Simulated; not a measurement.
Reactions of C₂H₈ClNOSi (`CO[Si](C)(N)Cl`).

Isolated molecules relaxed with PBE0-D4/def2-TZVP; ΔE leaves out vibrations. CCSD(T)/CBS adds triple-zeta CCSD(T) − MP2 to the extrapolated MP2 energy (def2 sets, frozen cores). This one scheme is used for every species. Functionals use def2-TZVPP. Elements past krypton have def2 core potentials. For Br, W outer-core shells are correlated without core-valence functions, which leaves a few kJ/mol of doubt a bond. Scalar relativity is left out up to krypton. Each species was taken in one conformer, which may not be the lowest.

```json
{"reaction": "`CO[Si](C)(N)Cl` + `FC1(S)CO1` → `CSC1(F)CO1` + `C[Si](N)(O)Cl`", "r2SCAN-D4 (eV)": "-0.59", "PBE0-D4 (eV)": "-0.58"}
{"reaction": "`CO[Si](C)(N)Cl` + `[NH]=[W](=[NH])([OH])[Cl]` → `CO[Si](C)(O)Cl` + `[NH]=[W](=[NH])([NH2])[Cl]`", "r2SCAN-D4 (eV)": "-0.26", "PBE0-D4 (eV)": "-0.27"}
{"reaction": "`CO[Si](C)(N)Cl` + `O[Si@@H](Cl)[Si@@H](O)Cl` → `C[Si](N)(Cl)Cl` + `CO[Si@@H](O)[Si@@H](O)Cl`", "r2SCAN-D4 (eV)": "0.16", "PBE0-D4 (eV)": "0.14"}
{"reaction": "`CO[Si](C)(N)Cl` + `[SiH3][SiH2]N[SiH2]Cl` → `CO[Si](N)([SiH3])Cl` + `C[SiH2]N[SiH2]Cl`", "r2SCAN-D4 (eV)": "0.08", "PBE0-D4 (eV)": "0.09"}
{"reaction": "`CO[Si](C)(N)Cl` + `CO[SiH2]F` → `CO[Si](N)(F)Cl` + `CO[SiH2]C`", "r2SCAN-D4 (eV)": "0.05", "PBE0-D4 (eV)": "0.06"}
{"reaction": "`CO[Si](C)(N)Cl` + `[CH3][AlH][CH2]F` → `CO[SiH](N)Cl` + `[CH3][Al]([CH3])[CH2]F`", "r2SCAN-D4 (eV)": "0.09", "PBE0-D4 (eV)": "0.11"}
{"reaction": "`CO[Si](C)(N)Cl` + `N[SiH3]` → `CN[SiH3]` + `CO[SiH](N)Cl`", "r2SCAN-D4 (eV)": "1.03", "PBE0-D4 (eV)": "0.99"}
{"reaction": "`CO[Si](C)(N)Cl` + `CO[SiH]` → `C[SiH](N)Cl` + `CO[Si]OC`", "r2SCAN-D4 (eV)": "-0.38", "PBE0-D4 (eV)": "-0.37"}
{"reaction": "`CO[Si](C)(N)Cl` + `NC(F)(F)S` → `C[Si](N)(S)Cl` + `COC(N)(F)F`", "r2SCAN-D4 (eV)": "-0.01", "PBE0-D4 (eV)": "-0.06"}
{"reaction": "`CO[Si](C)(N)Cl` + `[F][Zn][Br]` → `CO[Si](C)(N)F` + `[Cl][Zn][Br]`", "r2SCAN-D4 (eV)": "-1.13", "PBE0-D4 (eV)": "-1.12"}
```

Problem. Give the CCSD(T)/CBS values in the same order. (Best estimate.)

Solution. Computed: -0.60, -0.32, 0.14, 0.08, 0.08, 0.10, 1.01, -0.34, 0.01, -1.14 eV.

Largest T1 diagnostic: 0.020, for `[NH]=[W](=[NH])([OH])[Cl]`.

Wall-clock times of runs on species here (3 to 14 atoms): PBE0-D4/def2-TZVPP single point (30 runs), 0.6 to 8.5 s each on 2 to 4 threads, plus one NVIDIA H100 GPU for 6 of the runs; r2SCAN-D4/def2-TZVPP single point (30 runs), 1.2 to 8.5 s each on 2 to 4 threads, plus one NVIDIA H100 GPU for 6 of the runs; CCSD(T)/def2-TZVPP single point (28 runs), 3.6 s to 8.8 min each on 2 to 4 threads, plus one NVIDIA H100 GPU for 7 of the runs; PBE0-D4/def2-TZVP vibrational analysis (22 runs), 15 s to 6.3 min each on 2 to 4 threads, plus one NVIDIA H100 GPU for one of the runs. They ran on various AMD EPYC, Arm Neoverse and Intel Xeon processors (where recorded). Some hosts and some GPUs were shared with other jobs. The program was a development build.
